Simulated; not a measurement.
Task: Coulomb parameter of the 6d shell of the seaborgium ion Sg+ in the model configuration [Rn] 5f14 6d4 7s1, as a second difference U = [E(n + 1) + E(n - 1) - 2 E(n)] / (1)^2 with all orbitals relaxed. "Bare": the charge of the atom changes with n. "Screened": the 7s shell takes up the change at fixed total charge, which measures U(6d,6d) + U(7s,7s) - 2 U(6d,7s). Calculated with a radial shooting solver on a logarithmic mesh with Libxc functionals: scalar-relativistic Kohn-Sham, PBE, spin-unpolarised, spherical densities, finite nucleus; Fermi nuclear charge, rms radius 5.97 fm (estimated from 0.836 A^(1/3) + 0.57 fm). Estimate both.

Result: U(bare) = 8.545 eV, U(screened by 7s) = 0.307 eV, against the Slater integral F0(6d,6d) = 11.177 eV with frozen orbitals.

Run times: 5 timed runs behind this took 0.18 to 0.19 s of wall time each (median 0.18 s), on one thread (processor not recorded).
